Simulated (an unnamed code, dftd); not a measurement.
Species: BNH$_{2}$F, charge 0, doublet. BNH2F (SMILES N[B]F, doublet).
B3LYP-D3(BJ)/def2-TZVP minimum from the unnamed code:
```
N
H 1 1.0044
H 1 1.0119 2 114.53
B 1 1.3859 2 122.64 3 180.00
F 4 1.3284 1 122.77 2 180.00
```
Charge 0, spin multiplicity 2.

Quantity: enthalpy of formation at 298 K (by atomisation, with harmonic B3LYP-D3(BJ) thermal terms and the atoms' measured values of the G2/97 table; no spin-orbit terms), in kcal/mol. Open shells are spin-unrestricted; no spin-orbit coupling. Correlated methods leave the cores frozen. Rows without X2C or -DK are non-relativistic. CBS(X,Y): correlation extrapolated as X^-3, Hartree-Fock from the larger set (Q,5: extrapolated as (X+1)exp(-9√X)). A bracket is a step between two methods taken in the basis named. Functionals run without relativity, which enters their misses. Double hybrids freeze cores in their MP2 part. 'core' is core correlation in cc-pwCVTZ, 'X2C' scalar relativity in cc-pVTZ-DK, both at CCSD(T). For partners of very few electrons the exact lower level stands in for a higher one.

```
level                                                                            program  enthalpy of formation at 298 K (kcal/mol)  difference against the last row
------------------------------------------------------------------------  --------------  -----------------------------------------  -------------------------------
HF/cc-pVDZ                                                                       unnamed                                       79.8                            138.7
HF/cc-pVQZ                                                                       unnamed                                       64.0                            122.9
PBE-D3(BJ)/def2-TZVPD                                                    unnamed + dftd3                                      -76.6                            -17.7
r2SCAN/def2-TZVPD                                                                unnamed                                      -64.1                             -5.2
B3LYP/def2-TZVPD                                                                 unnamed                                      -61.5                             -2.6
PBE0-D4/def2-TZVPD                                                       unnamed + dftd4                                      -62.7                             -3.8
B2PLYP-D3(BJ)/def2-TZVPD                                                 unnamed + dftd3                                      -58.3                              0.6
MP2/cc-pVTZ                                                                      unnamed                                      -58.4                              0.5
MP2/CBS(cc-pVTZ,cc-pVQZ)                                                         unnamed                                      -72.3                            -13.4
CCSD/cc-pVTZ                                                                     unnamed                                      -36.0                             22.9
CCSD/CBS(cc-pVTZ,cc-pVQZ)                                                        unnamed                                      -48.8                             10.1
CCSDT(Q)/cc-pVDZ                                                                 unnamed                                      -12.6                             46.3
CCSD(T)/CBS(cc-pVQZ,cc-pV5Z) + [CCSDT(Q) - CCSD(T)]/cc-pVDZ + core + X2C         unnamed                                      -58.9                              0.0
```
